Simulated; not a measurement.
Results of a calculation; reference values are marked as such.
Problem. The mean radii <r> (bohr) of the occupied orbitals of an atom or ion are listed with their occupations. Code: a radial shooting solver on a logarithmic mesh with Libxc functionals. Model: Dirac Kohn-Sham, PBE, spin-unpolarised, spherical densities, point nucleus.

| orbital | occ. | <r> |
|---|---|---|
| 1s1/2 | 2 | 0.009360 |
| 2s1/2 | 2 | 0.03848 |
| 2p1/2 | 2 | 0.02983 |
| 2p3/2 | 4 | 0.04370 |
| 3s1/2 | 2 | 0.1026 |
| 3p1/2 | 2 | 0.09506 |
| 3p3/2 | 4 | 0.1198 |
| 3d3/2 | 4 | 0.1020 |
| 3d5/2 | 6 | 0.1086 |
| 4s1/2 | 2 | 0.2206 |
| 4p1/2 | 2 | 0.2167 |
| 4p3/2 | 4 | 0.2616 |
| 4d3/2 | 4 | 0.2528 |
| 4d5/2 | 6 | 0.2644 |
| 4f5/2 | 6 | 0.2435 |
| 4f7/2 | 8 | 0.2489 |
| 5s1/2 | 2 | 0.4355 |
| 5p1/2 | 2 | 0.4432 |
| 5p3/2 | 4 | 0.5304 |
| 5d3/2 | 4 | 0.5586 |
| 5d5/2 | 6 | 0.5839 |
| 6s1/2 | 2 | 0.8808 |
| 6p1/2 | 2 | 0.9388 |
| 5f5/2 | 6 | 0.6670 |
| 5f7/2 | 8 | 0.6828 |
| 6p3/2 | 4 | 1.168 |
| 6d3/2 | 4 | 1.489 |
| 7s1/2 | 2 | 2.159 |
| 6d5/2 | 6 | 1.603 |
| 7p1/2 | 0.666667 | 2.699 |
| 7p3/2 | 1.33333 | 4.018 |

Name the element and its charge. Open shells, if any, are shared by 2j + 1.

Solution. Z = 114, flerovium, charge 0: Fl in [Rn] 5f14 6d10 7s2 7p2. The 1s radius gives Z: for a bare nucleus <r> = (2 gamma + 1)/(2Z) with gamma = sqrt(1 - (Z/c)^2), 0.009254 bohr for Z = 114, and screening makes it slightly larger (0.009360 here). The occupations add up to 114, and the charge is Z minus that.

Timing: the calculation behind this needed 0.36 s of wall time on one thread (processor not recorded).
